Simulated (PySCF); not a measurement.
**Frontier orbitals and the lowest excitations**

C6H11ClO.
Structure used (PBE0-D3(BJ)/def2-SVP), in Å, numbered top down from 1:
```xyz
19
C6H11ClO angstrom
C     -1.8776    0.9874    0.5998
C     -0.9054    0.7912   -0.5504
C     -0.8036   -0.6539   -1.0405
C      0.2843   -1.2194   -0.1363
C      1.2217   -0.0224    0.0037
C      1.9332    0.0870    1.3373
Cl     3.0444   -1.2892    1.5799
O      0.4159    1.1318   -0.1462
H     -1.6954    0.2610    1.4079
H     -2.9182    0.8729    0.2601
H     -1.7595    1.9962    1.0213
H     -1.1827    1.4742   -1.3721
H     -0.4717   -0.6738   -2.0904
H     -1.7577   -1.1971   -0.9776
H      0.7886   -2.1060   -0.5424
H     -0.1253   -1.4965    0.8491
H      1.9860   -0.0419   -0.7980
H      2.5248    1.0107    1.3845
H      1.2061    0.0883    2.1619
```

The calculation used TDDFT CAM-B3LYP/def2-SVPD, vertical, gas phase, core orbitals frozen in the response in PySCF.

Frontier orbitals with the atoms that hold most of them (Löwdin shares over 4%, at most four atoms; ? is withheld):

| orbital | ε (eV) | atoms |
| --- | --- | --- |
| HOMO-3 | -10.61 | O8 34%, C3 17%, C2 16%, C4 8% |
| HOMO-2 | -10.01 | Cl7 72%, C6 10%, C5 5% |
| HOMO-1 | -9.87 | ? |
| HOMO | -8.91 | O8 52%, C5 10%, C2 8%, C1 7% |
| LUMO | 1.24 | ? |
| LUMO+1 | 1.55 | Cl7 63%, C6 13% |
| LUMO+2 | 1.66 | Cl7 15%, O8 10%, H19 10%, H13 9% |

Which atoms hold the HOMO-1, and with what shares?

Cl7 (bonded to C) 72%; C6 (bonded to C, Cl and 2 H) 14%; H18 (bonded to C) 5%.

Which atoms hold the LUMO, and with what shares?

C1 (bonded to C and 3 H) 14%; C3 (bonded to 2 C and 2 H) 11%; H14 (bonded to C) 7%; H10 (bonded to C) 6%. By element: carbon 25% or more, hydrogen 13% or more.

How does S1 compare with the orbital gap of 10.15 eV?

S1 is at 7.20 eV (f = 0.0006), 2.95 eV below the gap, made of HOMO→LUMO (65%), HOMO→LUMO+2 (10%), HOMO→LUMO+1 (9%). Without the coupling terms of the response equations the lowest excitation would equal the gap.

Next come S2 at 7.48 eV (f 0.010), HOMO-1→LUMO+1 (55%), HOMO→LUMO+1 (9%); S3 at 7.51 eV (f 0.013), HOMO-2→LUMO+1 (37%), HOMO→LUMO+1 (16%), HOMO-1→LUMO+1 (15%); S4 at 7.80 eV (f 0.034), HOMO→LUMO+2 (76%), HOMO→LUMO (15%); S5 at 7.98 eV (f 0.052), HOMO→LUMO+1 (36%), HOMO-2→LUMO+1 (23%), HOMO→LUMO+3 (14%).

One conformer stands for the species.

Timing: the TDDFT CAM-B3LYP/def2-SVPD run behind this (19 atoms in its input) took 69 s on one thread of AMD EPYC 7B13, with a peak memory of 1.4 GiB. The host was shared, so the time is rough.
